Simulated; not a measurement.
Ac V, configuration [Hg] 6p5.

All-electron calculation, scalar-relativistic Kohn-Sham, BLYP, spin-unpolarised, spherical densities, finite nucleus; Fermi nuclear charge, rms radius 5.6697 fm. Program: a radial shooting solver on a logarithmic mesh with Libxc functionals.

Energy parts (eV):
part                       energy
total                  -699052.19
kinetic                 810623.56
electron-nucleus      -1756691.57
Hartree                 259118.07
exchange-correlation    -12102.24

Orbitals (lengths in bohr, moments of r in powers of bohr):
orbital  occ.  eigenvalue (eV)      <r^2>
1s          2        -107034.3  0.0002873
2s          2        -19790.94   0.004311
2p          6        -16636.28   0.003790
3s          2        -4961.806    0.02761
3p          6        -4077.845    0.02926
3d         10        -3268.868    0.02431
4s          2        -1258.954     0.1287
4p          6        -969.6665     0.1492
4d         10        -664.3857     0.1639
4f         14        -335.9245     0.1687
5s          2        -297.4175     0.5695
5p          6        -209.9692     0.7253
5d         10        -114.7885      1.042
6s          2         -73.9706      2.734
6p          5         -52.3058      3.921

The highest occupied level is 6p at -52.306 eV. The electron density at the nucleus is 5.312e+06 e/bohr^3 (large components only). The density falls to 0.001 e/bohr^3 at r = 3.54 bohr. Summed over all electrons, <r^2> = 46.65 bohr^2, which gives a Langevin (diamagnetic) susceptibility term of -36.9 x 10^-6 cm^3/mol. For comparison, the ionisation energy in NIST's Atomic Spectra Database is 55 eV (theoretical). In exact Kohn-Sham theory the highest level is minus the ionisation energy, but local and semilocal functionals leave it too shallow, through self-interaction and a potential that decays too fast; potentials with the right tail come closer.

Beside tabulated values, note that spin-unpolarised runs miss the spin-polarisation part of the exchange energy of open shells, and scalar-relativistic runs lack spin-orbit coupling.

The calculation behind this took 0.16 s (wall time) on one thread (processor not recorded).
